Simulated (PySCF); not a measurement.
PySCF was given this input:
```python
from pyscf import gto, scf, cc

mol = gto.M(
    atom='''
Si   -0.000000   -0.000000   -0.558099
O     0.000000    0.000000    0.976674
''',
    basis='def2-svp',
    charge=0,
    spin=2,
    verbose=4,
)

mf = scf.UHF(mol)
mf.kernel()

mycc = cc.CCSD(mf)
mycc.kernel()
et = mycc.ccsd_t()
print('E(CCSD(T)) = %.10f' % (mycc.e_tot + et))
mf.analyze()
```

What does this run give for the nuclear repulsion energy, SCF-reference dipole moment, MP2 correlation energy, total energy?


```json
{
  "nuclear_repulsion_energy": "38.6167 Eh",
  "SCF-reference dipole moment": "2.95 D",
  "MP2 correlation energy": "-0.2487 Eh",
  "total_energy": "-363.7739 Eh"
}
```

These values belong to the state on which the SCF converged, which isn't shown to be the lowest.
